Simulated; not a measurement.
Reactions of `C[Se][InH2]`.

Gas-phase electronic energies from the program, PBE0-D4/def2-TZVP geometries. CBS: MP2 limit from def2 TZ/QZ plus the TZ coupled-cluster correction, frozen cores. This one scheme is used for every species. Triplets are unrestricted, without spin–orbit coupling. def2 core potentials past Kr. For Br, Ga, In, Se outer-core shells are correlated without core-valence functions, which leaves a few kJ/mol of doubt a bond. Scalar relativity is left out up to krypton. Each species was taken in one conformer, which may not be the lowest.

Order these by ΔE at CCSD(T)/CBS, lowest first. (Estimate.)
A. `C[Se][InH2]` + H₂ → `C[SeH]` + `[InH3]`
B. `C[Se][InH2]` + `C[CH](F)[AlH2]` → `CC[CH](F)[AlH2]` + `[SeH][InH2]`
C. `C[Se][InH2]` + ethane → `[CH3][InH2]` + dimethyl selenide
D. `C[Se][InH2]` + `C[S][AlH][OH]` → `C[S][AlH][O][InH2]` + `C[SeH]`
E. `C[Se][InH2]` + H₂ → `[SeH][InH2]` + CH₄
F. `C[Se][InH2]` + `[F][GaH][F]` → `C[Se][Ga]([F])[F]` + `[InH3]`
G. `C[Se][InH2]` + `CC(=O)Br` → `[Br][InH2]` + `C[Se]C(C)=O`
H. `C[Se][InH2]` → `[CH2]` (triplet) + `[SeH][InH2]`

E (-79.5 kJ/mol), G (-39.0 kJ/mol), B (-13.7 kJ/mol), F (+27.6 kJ/mol), D (+59.7 kJ/mol), A (+106.1 kJ/mol), C (+136.2 kJ/mol), H (+423.6 kJ/mol).

Largest T1 diagnostic: 0.015, for `C[S][AlH][O][InH2]`.

Wall times of runs on species here (2 to 13 atoms): PBE0-D4/def2-TZVP relaxation (19 runs), 0.15 s to 6.5 min each; PBE0-D4/def2-TZVP vibrational analysis (17 runs), 0.15 s to 7.5 min each. They ran on 2 to 4 threads of various AMD EPYC, Arm Neoverse and Intel Xeon processors (where recorded). Some hosts were shared with other jobs. The program was a development build.
